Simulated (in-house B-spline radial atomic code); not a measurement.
**RPA and G0W0 on HSE06: Fr4+**

Configuration [Xe] 4f14 5d10 6s2 6p3, highest spin, mean-field start HSE06. Computed with an all-electron radial atomic-structure program (B-spline basis): all electrons, scalar-relativistic (spin-free one-electron X2C), finite nucleus, each spin shell either full or empty, empty states to l = 9 with an (l + 1/2)⁻⁴ tail; G0W0 by contour deformation at full frequency.

Without the two-electron picture change, the correlation of inner shells comes somewhat too large for so heavy an element.

Spin-orbit coupling, left out, splits p levels strongly here.

Command:
```bash
python run_gw.py task.json out
```
Settings (radii: box in bohr, nucleus in fm):
```
Z                        87
electrons                83
configuration            [Xe] 4f14 5d10 6s2 6p3
hamiltonian              x2c
method                   hse06
lmax                     9
rms_radius               5.6951
spin_polarised           True
box_radius               11.96
intervals                67
```

Time taken, with all properties: 18 s on 1 thread of Arm Neoverse N1 (shared host).

Energies (hartree):

```tsv
term	value
mean-field total	-24261.17733
Hartree-Fock functional on these orbitals	-24255.09465
direct second order	-8.3741
second-order exchange	2.0746
SOSEX correction	1.9672
```

**Question.** What is the RPA correlation energy, and what remains with SOSEX?

**Answer.** RPA gives -7.4411 hartree (-2.44 eV per electron); RPA + SOSEX gives -5.4739, and the second-order doubles -6.2995 hartree (no singles). RPA lacks exchange-type terms and so overcorrelates at short range.

Quasi-particle levels (eV):

```csv
level,occupied,mean field,Σx - vxc,Σc,QP weight,G0W0
6p up,yes,-49.70,-4.13,?,?,?
6s down,yes,-65.13,-2.36,-2.67,0.954,-70.16
6p down,no,-44.92,6.02,-2.56,0.952,-41.45
```

G0W0 = mean field + (Σx - vxc) + Σc, with Σc (partial-wave tail included) taken at the quasi-particle energy. Only the outer levels were computed. Levels of low weight are left out.

**Question.** Where does G0W0 put 6p up?

**Answer.** At -54.57 eV, with Σc = -0.74 eV and a quasi-particle weight of 0.953. The tabulated removal energy is 50 ± 1.9 eV (NIST, tabulated theory); the calculation leaves out spin-orbit coupling, Breit and QED terms, and what these don't explain is the method's own error.
